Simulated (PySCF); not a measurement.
Ga2(mu-Cl)2(H)4 (Cl₂Ga₂H₄), SMILES [GaH2][Cl].[GaH2][Cl] (of the two monomers; the molecule is their bridged dimer), neutral, multiplicity 1.

Geometry optimised at B3LYP-D3(BJ)/def2-SVP. The isomer is the one that the SMILES or the coordinates give; other isomers of the formula were not compared.

Level of theory: r2SCAN/def2-TZVP in PySCF.

Symmetry labels are those of the subgroup C2v that the program uses (full group C2v).

Question: List the valence orbital energies around the gap with their symmetry. (An estimate is asked for; the answer gives what the named calculation found.)

Answer: 
```
orbital  symmetry  energy (eV)
-------  --------  -----------
HOMO−7         A2        -9.86
HOMO−6         A1        -9.48
HOMO−5         A1        -9.45
HOMO−4         B1        -8.79
HOMO−3         B2        -8.51
HOMO−2         B1        -8.50
HOMO−1         B2        -8.27
HOMO           A1        -7.53
LUMO           B1        -1.47
LUMO+1         B2        -1.04
LUMO+2         A1        -0.47
LUMO+3         A2        -0.01
```
